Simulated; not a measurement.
Nudged elastic band run: BH6NOSiZn

Input file:

```yaml
crystal:
  periodic: [false, false, false]
  atoms:
    - { symbol: B, position_ang: [0.12555, 3.59216, 0.6341] }
    - { symbol: Zn, position_ang: [0.31742, 1.68888, -0.00848] }
    - { symbol: O, position_ang: [0.28699, -0.05614, -0.34176] }
    - { symbol: Si, position_ang: [0.33376, -1.60999, -0.74653] }
    - { symbol: "N", position_ang: [-0.65607, -2.68062, 0.18702] }
    - { symbol: H, position_ang: [0.1939, 4.51415, -0.07527] }
    - { symbol: H, position_ang: [-0.06122, 3.83941, 1.75864] }
    - { symbol: H, position_ang: [-0.16695, -1.74687, -2.1185] }
    - { symbol: H, position_ang: [1.70236, -2.09544, -0.54024] }
    - { symbol: H, position_ang: [-1.65684, -2.61112, 0.09754] }
    - { symbol: H, position_ang: [-0.4189, -2.83442, 1.15349] }
basis:
  gaussian: { orbitals: def2-SVP }
hamiltonian:
  xc: pbe0
neb:
  order_check: false
  images: 9
  f_tol: 0.05
  max_iterations: 34
  final_atoms:
    - { symbol: B, position_ang: [0.12555, 3.59216, 0.6341] }
    - { symbol: Zn, position_ang: [0.31742, 1.68888, -0.00848] }
    - { symbol: O, position_ang: [0.28699, -0.05614, -0.34176] }
    - { symbol: Si, position_ang: [0.33376, -1.60999, -0.74653] }
    - { symbol: "N", position_ang: [-0.65607, -2.68062, 0.18702] }
    - { symbol: H, position_ang: [0.1939, 4.51415, -0.07527] }
    - { symbol: H, position_ang: [-0.06122, 3.83941, 1.75864] }
    - { symbol: H, position_ang: [-0.16695, -1.74687, -2.1185] }
    - { symbol: H, position_ang: [0.00229, -0.64008, 0.40527] }
    - { symbol: H, position_ang: [-1.65684, -2.61112, 0.09754] }
    - { symbol: H, position_ang: [-0.4189, -2.83442, 1.15349] }
  initial_path:
    images:
      - { positions_ang: [[0.12555, 3.59216, 0.6341], [0.31742, 1.68888, -0.00848], [0.28699, -0.05614, -0.34176], [0.33376, -1.60999, -0.74653], [-0.65607, -2.68062, 0.18702], [0.1939, 4.51415, -0.07527], [-0.06122, 3.83941, 1.75864], [-0.16695, -1.74687, -2.1185], [1.70236, -2.09544, -0.54024], [-1.65684, -2.61112, 0.09754], [-0.4189, -2.83442, 1.15349]] }
      - { positions_ang: [[0.14407335, 3.570661, 0.62874442], [0.32897621, 1.66940615, -0.02148198], [0.29537588, -0.07463757, -0.35934418], [0.33796976, -1.62725584, -0.76905717], [-0.63947477, -2.7012402, 0.17313702], [0.20321376, 4.49472021, -0.07849351], [-0.02895626, 3.81453854, 1.75584838], [-0.17931461, -1.76053349, -2.13474142], [1.56959319, -1.89582309, -0.4266341], [-1.64100114, -2.6321827, 0.09616619], [-0.39045536, -2.857653, 1.13586635]] }
      - { positions_ang: [[0.16259669, 3.549162, 0.62338885], [0.34053241, 1.64993229, -0.03448397], [0.30376175, -0.09313515, -0.37692836], [0.34217953, -1.64452167, -0.79158434], [-0.62287954, -2.7218604, 0.15925404], [0.21252753, 4.47529042, -0.08171701], [0.00330749, 3.78966709, 1.75305676], [-0.19167923, -1.77419698, -2.15098284], [1.43682637, -1.69620618, -0.31302821], [-1.62516229, -2.6532454, 0.09479239], [-0.36201072, -2.880886, 1.1182427]] }
      - { positions_ang: [[0.18112004, 3.527663, 0.61803327], [0.35208862, 1.63045844, -0.04748595], [0.31214763, -0.11163272, -0.39451254], [0.34638929, -1.66178751, -0.81411152], [-0.60628431, -2.74248061, 0.14537106], [0.22184129, 4.45586063, -0.08494052], [0.03557123, 3.76479563, 1.75026514], [-0.20404384, -1.78786048, -2.16722426], [1.30405956, -1.49658927, -0.19942231], [-1.60932343, -2.6743081, 0.09341858], [-0.33356607, -2.90411901, 1.10061906]] }
      - { positions_ang: [[0.19964338, 3.506164, 0.6126777], [0.36364483, 1.61098458, -0.06048794], [0.3205335, -0.1301303, -0.41209672], [0.35059906, -1.67905335, -0.83663869], [-0.58968908, -2.76310081, 0.13148808], [0.23115506, 4.43643084, -0.08816403], [0.06783498, 3.73992418, 1.74747351], [-0.21640846, -1.80152397, -2.18346568], [1.17129275, -1.29697237, -0.08581641], [-1.59348458, -2.69537081, 0.09204477], [-0.30512143, -2.92735201, 1.08299541]] }
      - { positions_ang: [[0.21816673, 3.484665, 0.60732212], [0.37520103, 1.59151073, -0.07348992], [0.32891938, -0.14862787, -0.4296809], [0.35480882, -1.69631919, -0.85916586], [-0.57309385, -2.78372101, 0.1176051], [0.24046882, 4.41700105, -0.09138753], [0.10009872, 3.71505272, 1.74468189], [-0.22877307, -1.81518746, -2.1997071], [1.03852593, -1.09735546, 0.02778948], [-1.57764572, -2.71643351, 0.09067096], [-0.27667679, -2.95058501, 1.06537176]] }
      - { positions_ang: [[0.19964338, 3.506164, 0.6126777], [0.36364483, 1.61098458, -0.06048794], [0.3205335, -0.1301303, -0.41209672], [0.35059906, -1.67905335, -0.83663869], [-0.58968908, -2.76310081, 0.13148808], [0.23115506, 4.43643084, -0.08816403], [0.06783498, 3.73992418, 1.74747351], [-0.21640846, -1.80152397, -2.18346568], [0.83127875, -1.00590037, 0.10328559], [-1.59348458, -2.69537081, 0.09204477], [-0.30512143, -2.92735201, 1.08299541]] }
      - { positions_ang: [[0.18112004, 3.527663, 0.61803327], [0.35208862, 1.63045844, -0.04748595], [0.31214763, -0.11163272, -0.39451254], [0.34638929, -1.66178751, -0.81411152], [-0.60628431, -2.74248061, 0.14537106], [0.22184129, 4.45586063, -0.08494052], [0.03557123, 3.76479563, 1.75026514], [-0.20404384, -1.78786048, -2.16722426], [0.62403156, -0.91444527, 0.17878169], [-1.60932343, -2.6743081, 0.09341858], [-0.33356607, -2.90411901, 1.10061906]] }
      - { positions_ang: [[0.16259669, 3.549162, 0.62338885], [0.34053241, 1.64993229, -0.03448397], [0.30376175, -0.09313515, -0.37692836], [0.34217953, -1.64452167, -0.79158434], [-0.62287954, -2.7218604, 0.15925404], [0.21252753, 4.47529042, -0.08171701], [0.00330749, 3.78966709, 1.75305676], [-0.19167923, -1.77419698, -2.15098284], [0.41678437, -0.82299018, 0.25427779], [-1.62516229, -2.6532454, 0.09479239], [-0.36201072, -2.880886, 1.1182427]] }
      - { positions_ang: [[0.14407335, 3.570661, 0.62874442], [0.32897621, 1.66940615, -0.02148198], [0.29537588, -0.07463757, -0.35934418], [0.33796976, -1.62725584, -0.76905717], [-0.63947477, -2.7012402, 0.17313702], [0.20321376, 4.49472021, -0.07849351], [-0.02895626, 3.81453854, 1.75584838], [-0.17931461, -1.76053349, -2.13474142], [0.20953719, -0.73153509, 0.3297739], [-1.64100114, -2.6321827, 0.09616619], [-0.39045536, -2.857653, 1.13586635]] }
      - { positions_ang: [[0.12555, 3.59216, 0.6341], [0.31742, 1.68888, -0.00848], [0.28699, -0.05614, -0.34176], [0.33376, -1.60999, -0.74653], [-0.65607, -2.68062, 0.18702], [0.1939, 4.51415, -0.07527], [-0.06122, 3.83941, 1.75864], [-0.16695, -1.74687, -2.1185], [0.00229, -0.64008, 0.40527], [-1.65684, -2.61112, 0.09754], [-0.4189, -2.83442, 1.15349]] }
```

Command:

```bash
$ dft run input.yaml --threads 2 --pin off --max-ram 3072MiB --backend cpu --events-out ev --progress --plain --runs-dir out
```

Output, in part (warnings, iteration lines):

```
WARN: NEB end point (image 0): max|allowed force component| = 1.347e0 eV/Å (the criterion of neb.relax_end_points is 1.000e-2). That is over neb.f_tol: it is no minimum, so the barrier can be far off. Relax it first
WARN: NEB end point (image 10): max|allowed force component| = 8.303e0 eV/Å (the criterion of neb.relax_end_points is 1.000e-2). That is over neb.f_tol: it is no minimum, so the barrier can be far off. Relax it first
NEB iter   1: max|band force component| = 1.093e1 eV/Å  barrier→ = 6.0873 eV  barrier← = 1.0169 eV  Δτ_max = 0.1961 Å  (417 SCF iters)
NEB iter   2: max|band force component| = 6.156e0 eV/Å  barrier→ = 5.0704 eV  barrier← = 0.0000 eV  Δτ_max = 0.2000 Å  (307 SCF iters)
NEB iter   3: max|band force component| = 2.522e0 eV/Å  barrier→ = 5.0704 eV  barrier← = 0.0000 eV  Δτ_max = 0.1963 Å  (314 SCF iters)
NEB iter   4: max|band force component| = 1.992e0 eV/Å  barrier→ = 5.0704 eV  barrier← = 0.0000 eV  Δτ_max = 0.2000 Å  (299 SCF iters)
NEB iter   5: max|band force component| = 3.966e0 eV/Å  barrier→ = 5.0704 eV  barrier← = 0.0000 eV  Δτ_max = 0.1015 Å  (287 SCF iters)
NEB iter   6: max|band force component| = 9.887e-1 eV/Å  barrier→ = 5.0704 eV  barrier← = 0.0000 eV  Δτ_max = 0.2000 Å  (286 SCF iters)
NEB iter   7: max|band force component| = 1.158e0 eV/Å  barrier→ = 5.0704 eV  barrier← = 0.0000 eV  Δτ_max = 0.1003 Å  (285 SCF iters)
NEB iter   8: max|band force component| = 2.267e0 eV/Å  barrier→ = 5.0704 eV  barrier← = 0.0000 eV  Δτ_max = 0.0496 Å  (289 SCF iters)
NEB iter   9: max|band force component| = 7.078e-1 eV/Å  barrier→ = 5.0704 eV  barrier← = 0.0000 eV  Δτ_max = 0.1013 Å  (290 SCF iters)
NEB iter  10: max|band force component| = 6.841e-1 eV/Å  barrier→ = 5.0704 eV  barrier← = 0.0000 eV  Δτ_max = 0.1007 Å  (282 SCF iters)
NEB iter  11: max|band force component| = 1.112e0 eV/Å  barrier→ = 5.0704 eV  barrier← = 0.0000 eV  Δτ_max = 0.0499 Å  (288 SCF iters)
NEB iter  12: max|band force component| = 6.715e-1 eV/Å  barrier→ = 5.0704 eV  barrier← = 0.0000 eV  Δτ_max = 0.1004 Å  (287 SCF iters)
NEB iter  13: max|band force component| = 7.236e-1 eV/Å  barrier→ = 5.0704 eV  barrier← = 0.0000 eV  Δτ_max = 0.1000 Å  (280 SCF iters)
NEB iter  14: max|band force component| = 7.021e-1 eV/Å  barrier→ = 5.0704 eV  barrier← = 0.0000 eV  Δτ_max = 0.2000 Å  (282 SCF iters)
NEB iter  15: max|band force component| = 1.272e0 eV/Å  barrier→ = 5.0704 eV  barrier← = 0.0000 eV  Δτ_max = 0.1002 Å  (281 SCF iters)
NEB iter  16: max|band force component| = 1.124e0 eV/Å  barrier→ = 5.0704 eV  barrier← = 0.0000 eV  Δτ_max = 0.0496 Å  (288 SCF iters)
NEB iter  17: max|band force component| = 1.035e0 eV/Å  barrier→ = 5.0704 eV  barrier← = 0.0000 eV  Δτ_max = 0.0497 Å  (280 SCF iters)
NEB iter  18: max|band force component| = 1.053e0 eV/Å  barrier→ = 5.0704 eV  barrier← = 0.0000 eV  Δτ_max = 0.0997 Å  (271 SCF iters)
NEB iter  19: max|band force component| = 8.567e-1 eV/Å  barrier→ = 5.0704 eV  barrier← = 0.0000 eV  Δτ_max = 0.1000 Å  (287 SCF iters)
NEB iter  20: max|band force component| = 1.269e0 eV/Å  barrier→ = 5.0704 eV  barrier← = 0.0000 eV  Δτ_max = 0.0497 Å  (284 SCF iters)
NEB iter  21: max|band force component| = 2.111e-1 eV/Å  barrier→ = 2.4016 eV  barrier← = -2.6688 eV  CI = image 5  Δτ_max = 0.0997 Å  (287 SCF iters)
NEB iter  22: max|band force component| = 3.689e-1 eV/Å  barrier→ = 2.4132 eV  barrier← = -2.6572 eV  CI = image 5  Δτ_max = 0.0995 Å  (275 SCF iters)
NEB iter  23: max|band force component| = 4.495e-1 eV/Å  barrier→ = 2.4135 eV  barrier← = -2.6569 eV  CI = image 5  Δτ_max = 0.1992 Å  (282 SCF iters)
NEB iter  24: max|band force component| = 5.483e-1 eV/Å  barrier→ = 2.4141 eV  barrier← = -2.6562 eV  CI = image 5  Δτ_max = 0.1989 Å  (287 SCF iters)
NEB iter  25: max|band force component| = 8.833e-1 eV/Å  barrier→ = 2.4388 eV  barrier← = -2.6316 eV  CI = image 5  Δτ_max = 0.2000 Å  (283 SCF iters)
NEB iter  26: max|band force component| = 9.530e-1 eV/Å  barrier→ = 2.5183 eV  barrier← = -2.5521 eV  CI = image 5  Δτ_max = 0.2000 Å  (286 SCF iters)
NEB iter  27: max|band force component| = 1.547e0 eV/Å  barrier→ = 2.5971 eV  barrier← = -2.4733 eV  CI = image 5  Δτ_max = 0.2000 Å  (286 SCF iters)
NEB iter  28: max|band force component| = 1.688e0 eV/Å  barrier→ = 2.8306 eV  barrier← = -2.2398 eV  CI = image 5  Δτ_max = 0.2000 Å  (289 SCF iters)
NEB iter  29: max|band force component| = 1.276e0 eV/Å  barrier→ = 2.9082 eV  barrier← = -2.1622 eV  CI = image 5  Δτ_max = 0.2000 Å  (285 SCF iters)
NEB iter  30: max|band force component| = 9.909e-1 eV/Å  barrier→ = 3.0709 eV  barrier← = -1.9995 eV  CI = image 5  Δτ_max = 0.2000 Å  (286 SCF iters)
NEB iter  31: max|band force component| = 1.284e0 eV/Å  barrier→ = 3.2242 eV  barrier← = -1.8462 eV  CI = image 5  Δτ_max = 0.1006 Å  (281 SCF iters)
NEB iter  32: max|band force component| = 6.479e-1 eV/Å  barrier→ = 3.1866 eV  barrier← = -1.8837 eV  CI = image 5  Δτ_max = 0.2000 Å  (284 SCF iters)
NEB iter  33: max|band force component| = 6.429e-1 eV/Å  barrier→ = 3.1193 eV  barrier← = -1.9511 eV  CI = image 5  Δτ_max = 0.2000 Å  (283 SCF iters)
NEB iter  34: max|band force component| = 1.569e0 eV/Å  barrier→ = 3.1371 eV  barrier← = -1.9333 eV  CI = image 5  Δτ_max = 0.1017 Å  (281 SCF iters)
Error: NEB band did not converge after 34 iterations: max|band force component| = 1.57e0 eV/Å (threshold 5.0e-2); raise `neb.max_iterations` in a new run, which can start from the last band evaluated (`neb.initial_path`, with `crystal.atoms` and `neb.final_atoms` set to its first and last images), …
```

It did not converge within its limit. The band didn't meet its force threshold, so its energies are provisional: the largest band force was still 1.57 eV/Å, and over the last iterations the top stayed at 5.07 eV. Neighbouring images lie up to 3.3 Å apart, so the band is torn or far too coarse. The end points aren't both relaxed to the band's threshold either. Inner images lie below an end point, which means an intermediate or an end that isn't the lowest structure nearby.

Final band (atoms are numbered from 1 in the order of the input):

```csv
image,path coordinate (Å),energy (kJ/mol),O3–H9 (Å)
0,0.00,0.0,2.49
1,1.44,-0.1,2.56
2,2.88,-3.6,2.54
3,4.26,6.2,2.57
4,5.64,-12.8,2.56
5,7.03,302.7,1.32
6,10.29,175.8,0.96
7,13.61,166.1,0.96
8,16.94,195.8,0.98
9,20.28,103.4,0.97
10,23.61,489.2,0.99
```

Run time: 20 min on 2 threads of Arm Neoverse V1, on a shared host, peak memory 0.31 GiB.
